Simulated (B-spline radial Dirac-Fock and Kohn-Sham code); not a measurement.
# No²³⁺: L2-M23M23 lines in intermediate coupling

System: the No²³⁺ ion, configuration [Xe] 4f14 5d10 6s1.

Input of the calculation (task.json; shells as n, l, electrons):

```json
{"items": [{
  "Z": 102,
  "q": 23,
  "cfg": [[1, 0, 2], [2, 0, 2], [2, 1, 6], [3, 0, 2], [3, 1, 6], [3, 2, 10], [4, 0, 2], [4, 1, 6], [4, 2, 10], [4, 3, 14], [5, 0, 2], [5, 1, 6], [5, 2, 10], [6, 0, 1]],
  "A": 259,
  "rrms": 5.8989,
  "do": ["binding", "quiet", "double"]
}]}
```

Launch: `python xray_run.py task.json out`

Method: Dirac-Fock (average of configuration) total-energy differences with a finite nucleus, the Breit interaction including its frequency dependence, and self-energy and vacuum-polarisation corrections. Computed with a radial atomic solver. The two-hole levels come from diagonalising the Coulomb interaction among the jj configurations; intensities are independent-particle Coulomb rates. Kinetic energies are from the vacuum level. Correlation energy is missing from these numbers. Open outer shells are spectators and are not coupled to the holes.

```tsv
kinetic energy (eV)	J	leading jj holes (weight)	leading LS term (weight)	intensity (%)
13030.2	0	M2M2 (1.00)	³P0 (0.66)	31.0
14576.6	2	M2M3 (1.00)	¹D2 (0.67)	46.5
14590.2	1	M2M3 (1.00)	³P1 (1.00)	21.6
16092.3	0	M3M3 (1.00)	¹S0 (0.66)	0.5
16120.2	2	M3M3 (1.00)	³P2 (0.67)	0.4
```

The strongest line, by its leading LS label ¹D2, lies at 14576.6 eV. The mean weight of the leading component is 1.00 in jj and 0.73 in LS coupling, so jj labels describe these levels better.
